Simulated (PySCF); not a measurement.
Choosing a molecule for a target property.

All species are isolated and taken at one optimised geometry, non-relativistic unless stated. Electronic properties by PySCF.

The conformers computed, where there is a choice (atom-mapped SMILES and torsion angles):
- `[NH2:1][C:2](=[O:3])[C:4]([F:5])([F:6])[F:7]`: N1–C2–C4–F5 -172°, H–N1–C2–O3 0°, H–N1–C2–O3 -179°
- `[H]/[N:4]=[CH:3]/[C@H:2]([CH3:1])[NH:5][SiH2:6][SH:7]`: C1–C2–C3–N4 119°, C1–C2–N5–Si6 150°, C2–N5–Si6–S7 -51°, H–S7–Si6–N5 -55°
- `[CH2:1]=[CH:2]/[C:3]([C:4]#[N:5])=[CH:6]/[SiH2:7][C:8]#[N:9]`: C1–C2–C3–C4 0°, C3–C6–Si7–C8 180°
- `[CH:1]#[C:2][C:3](=[O:4])[O:5][Si@H:6]([CH3:7])[F:8]`: C2–C3–O5–Si6 179°, C3–O5–Si6–C7 -64°

Question: Wanted: HOMO energy between -9 eV and -8.3 eV (CAM-B3LYP/def2-SVPD) and lowest triplet excitation (Tamm–Dancoff) below 4.8 eV (TDA CAM-B3LYP/def2-SVPD), at GFN2-xTB geometries. Which candidate meets both?
A. `NC(=O)C(F)(F)F`
B. `CC#CC([SiH3])(C#N)C#N`
C. `C#CC1=C([SiH3])C=NN=C1`
D. `C=C/C(C#N)=C/[SiH2]C#N`
E. `[H]/N=C/[C@H](C)N[SiH2]S`

Answer: E. Computed values:
```csv
species,HOMO energy,lowest triplet excitation (Tamm–Dancoff)
NC(=O)C(F)(F)F,-10.12 eV,5.09 eV
CC#CC([SiH3])(C#N)C#N,-9.50 eV,5.43 eV
C=C/C(C#N)=C/[SiH2]C#N,-9.18 eV,2.88 eV
[H]/N=C/[C@H](C)N[SiH2]S,-8.44 eV,4.58 eV
C#CC1=C([SiH3])C=NN=C1,-8.22 eV,2.62 eV
```

Question: Wanted: HOMO–LUMO gap between 9.3 eV and 10 eV (CAM-B3LYP/def2-SVPD) and lowest singlet excitation below 5.5 eV (TDDFT CAM-B3LYP/def2-SVPD), at GFN2-xTB geometries. Which candidate meets both?
A. `NC(=O)C(F)(F)F`
B. `C(C([SiH3])(C#N)C#N)#CC`
C. `C(/[SiH2]C#N)=C(/C#N)C=C`
D. `C#Cc1cnncc1[SiH3]`
E. `N([SiH2]S)[C@@H](C)/C=N/[H]`
F. `C#CC(=O)O[Si@H](C)F`

Answer: F. Computed values:
```
                    species  HOMO–LUMO gap  lowest singlet excitation
          C#Cc1cnncc1[SiH3]        7.02 eV                    3.30 eV
   C(/[SiH2]C#N)=C(/C#N)C=C        7.55 eV                    5.17 eV
N([SiH2]S)[C@@H](C)/C=N/[H]        9.21 eV                    5.36 eV
        C#CC(=O)O[Si@H](C)F        9.40 eV                    4.92 eV
    C(C([SiH3])(C#N)C#N)#CC        9.76 eV                    6.33 eV
             NC(=O)C(F)(F)F       10.58 eV                    5.61 eV
```

Question: Wanted: dipole moment above 5 D (CAM-B3LYP/def2-SVPD) and static isotropic polarisability above 60 au (CAM-B3LYP/def2-SVPD), at GFN2-xTB geometries. Which candidate meets both?
A. `C(/[SiH2]C#N)=C(/C#N)C=C`
B. `N([SiH2]S)[C@@H](C)/C=N/[H]`
C. `C(C([SiH3])(C#N)C#N)#CC`
D. `NC(=O)C(F)(F)F`
E. `C#CC(=O)O[Si@H](C)F`
F. `C#Cc1cnncc1[SiH3]`

Answer: C. Computed values:
```csv
species,dipole moment,static isotropic polarisability
C#CC(=O)O[Si@H](C)F,0.89 D,75.0 au
N([SiH2]S)[C@@H](C)/C=N/[H],2.87 D,97.5 au
C(/[SiH2]C#N)=C(/C#N)C=C,3.50 D,108.2 au
NC(=O)C(F)(F)F,3.94 D,39.5 au
C#Cc1cnncc1[SiH3],4.31 D,106.7 au
C(C([SiH3])(C#N)C#N)#CC,5.34 D,101.0 au
```

Cost: 6 timed runs behind this (TDDFT CAM-B3LYP/def2-SVPD; inputs of 9 to 17 atoms) needed 17 s to 2 min of wall time each (median 74 s), on one thread of Arm Neoverse N1 or Arm Neoverse V1 (where recorded). Some hosts were shared with other jobs.
